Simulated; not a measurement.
Start from `B[Si](C)(C)S` and change one atom or group to get `B[SiH](C)S`.

PBE0-D4/def2-TZVP geometries, multiplicity 1. Each molecule was computed in one conformer, which needn't be the lowest. `B[Si](C)(C)S` holds a close contact that its SMILES doesn't draw: S···B 2.08 Å.

```json
{"property": "size of the dipole moment (ωB97M-V/def2-TZVPP) / D", "`B[Si](C)(C)S`": "2.90"}
{"property": "size of the dipole moment (PBE/def2-TZVPP) / D", "`B[Si](C)(C)S`": "2.85"}
{"property": "ideal-gas entropy at 298 K and 1 bar (rigid rotor, harmonic PBE0-D4/def2-TZVP) / J/(mol·K)", "`B[Si](C)(C)S`": "370"}
{"property": "LUMO energy (ωB97M-V/def2-TZVPP) / eV", "`B[Si](C)(C)S`": "1.55"}
{"property": "HOMO energy (ωB97M-V/def2-TZVPP) / eV", "`B[Si](C)(C)S`": "-8.85"}
{"property": "LUMO energy (PBE0/def2-TZVPP) / eV", "`B[Si](C)(C)S`": "-0.11"}
```

(1) What does the change do to each property? (Estimate.)

Results:

(1) The program gave:
```tsv
property	`B[SiH](C)S`	shift
size of the dipole moment (ωB97M-V/def2-TZVPP) / D	1.58	-1.32
size of the dipole moment (PBE/def2-TZVPP) / D	1.61	-1.24
ideal-gas entropy at 298 K and 1 bar (rigid rotor, harmonic PBE0-D4/def2-TZVP) / J/(mol·K)	355	-15
LUMO energy (ωB97M-V/def2-TZVPP) / eV	-0.54	-2.09
HOMO energy (ωB97M-V/def2-TZVPP) / eV	-9.43	-0.58
LUMO energy (PBE0/def2-TZVPP) / eV	-2.49	-2.38
```

With PBE0 the HOMO falls by 0.46 eV and the LUMO falls by 2.38 eV, so the gap narrows by about 1.92 eV. PBE moves the HOMO by -0.32 eV and ωB97M-V by -0.58 eV. The zero-point energy changes by -80.7 kJ/mol with -9 modes. Dipoles are sizes alone; their direction can turn.

Positive LUMOs are unbound, so they and the gaps depend on the basis.

Wall times of runs on species here (11 to 14 atoms): PBE0-D4/def2-TZVPP single point (2 runs), 5.5 to 8.5 s each; B97M-V/def2-TZVPP single point (2 runs), 14 to 23 s each; wB97M-V/def2-TZVPP single point (2 runs), 20 to 31 s each; PBE0-D4/def2-TZVP relaxation (2 runs), 40 s to 1.8 min each; PBE0-D4/def2-TZVP vibrational analysis (2 runs), 4.5 to 5.8 min each. They ran on 2 to 4 threads of Arm Neoverse N1 or Arm Neoverse V1. The hosts were shared, and the program was a development build.
